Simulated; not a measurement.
Reactions of `C#C[SiH2]B(C)F`.

Gas-phase electronic energies from the program, PBE0-D4/def2-TZVP geometries. CCSD(T)/CBS is the MP2 limit (def2-TZVPP, def2-QZVPP) plus CCSD(T) − MP2 in def2-TZVPP, frozen cores. This one scheme is used for every species. Elements past krypton have def2 core potentials. For Ge, Sb, Se outer-core shells are correlated without core-valence functions, which leaves a few kJ/mol of doubt a bond. Scalar relativity is left out up to krypton. One conformer a species, not always the lowest. Close contacts that the SMILES don't draw, and that count in the energies: O···B 1.68 Å in `BCO`; Al···F 2.01 Å in `CB(F)[NH][AlH2]`.

Task: Order these by ΔE at CCSD(T)/CBS, lowest first. (Estimate.)
A. `C#C[SiH2]B(C)F` + PH₃ → `C#C[SiH2]P` + `CBF`
B. `C#C[SiH2]B(C)F` + `C=[N][GeH3]` → `C=NB(C)F` + `C#C[SiH2][GeH3]`
C. `C#C[SiH2]B(C)F` + `[NH2][AlH2]` → `CB(F)[NH][AlH2]` + `C#C[SiH3]`
D. `C#C[SiH2]B(C)F` + `[AlH2][SeH]` → `CB(F)[SiH2][AlH2]` + `C#C[SeH]`
E. `C#C[SiH2]B(C)F` + `[Cl][SbH2]` → `C[B](F)[SbH][Cl]` + `C#C[SiH3]`
F. `C#C[SiH2]B(C)F` + `C=CCC#N` → `C#C[SiH2]C#N` + `C=CCB(C)F`
G. `C#C[SiH2]B(C)F` + `CS[SiH3]` → `C#C[SiH2]S[SiH3]` + `CB(C)F`
H. `C#C[SiH2]B(C)F` + `BCO` → `BCB(C)F` + `C#C[SiH2]O`

Result: H (-242.5 kJ/mol), G (-157.4 kJ/mol), C (-146.7 kJ/mol), B (-124.7 kJ/mol), F (-78.5 kJ/mol), A (-45.9 kJ/mol), E (-33.3 kJ/mol), D (+198.0 kJ/mol).

Largest T1 diagnostic: 0.014, for `CB(F)[SiH2][AlH2]`.

Wall times of runs on species here (4 to 14 atoms): PBE0-D4/def2-TZVPP single point (24 runs), 0.65 to 4.7 s each; CCSD(T)/def2-TZVPP single point (24 runs), 1 s to 7.2 min each. They ran on 2 to 4 threads of various AMD EPYC, Arm Neoverse and Intel Xeon processors (where recorded). Some hosts were shared, and the program was a development build.
